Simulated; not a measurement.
A set of 12 reactions (group exchange), with CCSD(T)/CBS values in kJ/mol:

```
                                                                              reaction     ΔE
                         `B/C=C/O[SiH3]` + `CB[SiH3]` → `CB([SiH3])[SiH3]` + `B/C=C/O`   84.0
                           `N#[C][SnH2][F]` + `FC[SiH3]` → `FC[SiH2][SnH2][F]` + `C#N`   -4.7
                                       `BN([SiH3])CC=C` + CH₄ → `BN([SiH3])CC` + `C=C`   17.4
`[SiH3][O][Ga]([Br])[Br]` + `C=C=C[SiH3]` → `[SiH3]C=C=C[SiH3]` + `[OH][Ga]([Br])[Br]`   83.6
              `O[Si](O)(Cl)Cl` + `C=C[SiH](O)Cl` → `O[SiH](Cl)/C=C\[Si](O)(O)Cl` + HCl   81.4
                          `N=[CH][AlH][F]` + `ClCCCCl` → `[F][AlH][CH2]CCl` + `N=CCCl`  -21.1
                                       `OC(F)[SeH]` + `BCN=C` → `BC/N=C/[SeH]` + `OCF`  -17.1
                                               `BB(C)BCl` + `CCN` → `NCBCl` + `BB(C)C`  -46.3
                       `O=C[SiH2]F` + `[OH][Zn][CH2]Cl` → `O=C[SiH2][Zn][OH]` + `FCCl`  157.3
                   `C[O][Al]([OH])[Br]` + `CC(F)I` → `C[O][Al]([CH3])[OH]` + `FC(Br)I`  205.7
                                     `P[SiH2]CCl` + `[GaH3]` → `P[SiH2][GaH2]` + `CCl`  -29.3
                           `CO[SiH](O)O` + `CC#C[SiH3]` → `O[SiH](O)C#C[SiH3]` + `COC`  143.6
```

Isolated molecules relaxed with PBE0-D4/def2-TZVP; ΔE leaves out vibrations. CCSD(T)/CBS is the MP2 limit (def2-TZVPP, def2-QZVPP) plus CCSD(T) − MP2 in def2-TZVPP, frozen cores. This one scheme is used for every species. Double bonds are as drawn, so ΔE can hold a change between cis and trans. DFT in def2-TZVPP. B3LYP here is the variant with VWN-RPA as its local correlation; programs differ in this. def2 core potentials past Kr. For Br, Ga, I, Se, Sn outer-core shells are correlated without core-valence functions, which leaves a few kJ/mol of doubt a bond. Scalar relativity is left out up to krypton. Each species was taken in one conformer, which may not be the lowest.

Problem. Give the mean, mean absolute and largest difference (level minus CCSD(T)/CBS, kJ/mol) for: PBE-D4, r2SCAN-D4, B3LYP-D4, ωB97X-V, ωB97M-V, r2SCAN, B3LYP, HF/def2-TZVPP, MP2/def2-TZVPP, SCS-MP2/def2-TZVPP, CCSD(T)/def2-TZVPP, MP2/def2-QZVPP, SCS-MP2/def2-QZVPP, CCSD/CBS(def2). (Best estimate.)

Solution. The calculation gave: 
```json
{"level": "PBE-D4", "mean": "-11.1", "mean absolute": "12.7", "largest": "-32.0"}
{"level": "r2SCAN-D4", "mean": "-3.5", "mean absolute": "4.7", "largest": "-15.3"}
{"level": "B3LYP-D4", "mean": "-3.3", "mean absolute": "4.0", "largest": "-14.6"}
{"level": "ωB97X-V", "mean": "-1.1", "mean absolute": "2.6", "largest": "-14.0"}
{"level": "ωB97M-V", "mean": "-1.0", "mean absolute": "3.3", "largest": "-11.2"}
{"level": "r2SCAN", "mean": "-3.2", "mean absolute": "4.8", "largest": "-15.1"}
{"level": "B3LYP", "mean": "-1.6", "mean absolute": "4.5", "largest": "-13.6"}
{"level": "HF/def2-TZVPP", "mean": "10.0", "mean absolute": "12.3", "largest": "29.5"}
{"level": "MP2/def2-TZVPP", "mean": "2.2", "mean absolute": "4.4", "largest": "11.3"}
{"level": "SCS-MP2/def2-TZVPP", "mean": "3.5", "mean absolute": "4.7", "largest": "12.8"}
{"level": "CCSD(T)/def2-TZVPP", "mean": "-0.1", "mean absolute": "2.0", "largest": "7.0"}
{"level": "MP2/def2-QZVPP", "mean": "2.5", "mean absolute": "4.9", "largest": "14.4"}
{"level": "SCS-MP2/def2-QZVPP", "mean": "3.9", "mean absolute": "4.9", "largest": "12.9"}
{"level": "CCSD/CBS(def2)", "mean": "1.6", "mean absolute": "2.2", "largest": "5.1"}
```

The largest T1 diagnostic in the set is 0.017, for `O=C[SiH2][Zn][OH]` (customary mark 0.02).

CCSD(T)/CBS is a level of theory with its own doubt, and the functionals carry their triple-zeta basis error, so these figures describe this set and don't rank the functionals.

Wall times of runs on species here (2 to 16 atoms): PBE-D4/def2-TZVPP single point (48 runs), 0.25 to 11 s each on 2 to 4 threads, plus one NVIDIA H100 GPU for 3 of the runs; B3LYP-D4/def2-TZVPP single point (48 runs), 0.25 to 17 s each on 2 to 4 threads, plus one NVIDIA H100 GPU for 3 of the runs; CCSD(T)/def2-QZVPP single point (9 runs), 0.95 to 29 s each on 2 to 4 threads, plus one NVIDIA H100 GPU for 3 of the runs; wB97M-V/def2-TZVPP single point (48 runs), 0.8 to 36 s each on 2 to 4 threads, plus one NVIDIA H100 GPU for 3 of the runs; PBE0-D4/def2-TZVP relaxation (47 runs), 0.65 s to 4.5 min each on 2 to 4 threads, plus one NVIDIA H100 GPU for 5 of the runs; PBE0-D4/def2-TZVP vibrational analysis (43 runs), 1.5 s to 7.2 min each on 2 to 4 threads, plus one NVIDIA H100 GPU for 4 of the runs. They ran on various AMD EPYC, Arm Neoverse and Intel Xeon processors (where recorded). Some hosts and some GPUs were shared with other jobs. The program was a development build.
